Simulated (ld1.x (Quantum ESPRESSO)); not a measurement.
**iridium PAW: all-electron and pseudo phase curves**

- Element: Ir (Z = 77)
- Generator: ld1.x (Quantum ESPRESSO) 7.5
- Type: PAW
- Functional: PW91
- Relativity: scalar-relativistic
- Frozen core: [Xe] 4f14
- Valence charge: 9
- Reference configuration: 5d7 6s2 6p0
- Partial waves: 6s (bound): rcut 2.00, rcutus 2.40 bohr; 6s channel at 0.25 Ry: rcut 2.00, rcutus 2.40 bohr; 6p (bound, empty): rcut 2.35, rcutus 3.00 bohr; 6p channel at 1.7 Ry: rcut 2.35, rcutus 3.00 bohr; 5d (bound): rcut 2.00, rcutus 2.30 bohr; 5d channel at 2.2 Ry: rcut 2.00, rcutus 2.30 bohr; 5f channel at 0.5 Ry: rc 3.00 bohr
- Local potential: the f channel
- Core correction: a·sin(br)/r model core, default radius (core density twice the valence density)
- Augmentation charge: BESSEL, radius 1.65 bohr

The phase is arctan(r·u′/u) with u = r·R(r), unwrapped; energies in Ry, scanned from -3 to 5 Ry. A pole is an energy at which the radial function vanishes at the test radius. The pseudo phase is shifted by a multiple of π to meet the all-electron one at the reference energy, and phase errors are pseudo minus all-electron; the curves can meet again beyond the range given. Levels narrower than the energy grid can be missing from the lists of poles.

| channel | radius (bohr) | reference energy (Ry) | poles, all-electron | poles, pseudo | unbroken range about the reference energy with phases within 0.05 rad | phase error 1 Ry above the reference energy (rad) |
| --- | --- | --- | --- | --- | --- | --- |
| s | 3.24 | -0.47 | 0.35 | 0.35, 2.75 | below 2.3 | -0.000 |
| p | 3.24 | -0.09 | 1.48 | 1.48, 4.50 | below 3.3 | -0.000 |
| d | 3.24 | -0.53 | -0.39, 3.49 | -0.39, 3.49 | the whole range | +0.001 |
| f | 3.24 | 0.50 | 2.53 | 2.61 | below 3.3 | +0.016 |

Phases in the p channel:

```csv
E (Ry),all-electron,pseudo
-3.00,1.381,1.379
-2.76,1.371,1.369
-2.52,1.359,1.358
-2.28,1.346,1.345
-2.04,1.330,1.329
-1.80,1.310,1.310
-1.56,1.286,1.285
-1.32,1.253,1.252
-1.08,1.207,1.206
-0.84,1.138,1.138
-0.60,1.025,1.024
-0.36,0.804,0.804
-0.12,0.300,0.299
0.12,-0.543,-0.543
0.36,-1.067,-1.067
0.60,-1.297,-1.297
0.84,-1.417,-1.417
1.08,-1.491,-1.491
1.32,-1.543,-1.543
1.56,-1.584,-1.584
1.80,-1.619,-1.619
2.04,-1.651,-1.651
2.28,-1.684,-1.684
2.52,-1.719,-1.721
2.76,-1.761,-1.766
3.00,-1.814,-1.827
3.24,-1.891,-1.927
3.48,-2.014,-2.139
3.72,-2.249,-2.836
3.96,-2.778,-4.074
4.20,-3.604,-4.494
4.44,-4.100,-4.675
4.68,-4.321,-4.820
4.92,-4.437,-5.039
```

The calculation behind this needed 2.7 s on one thread (processor not recorded).
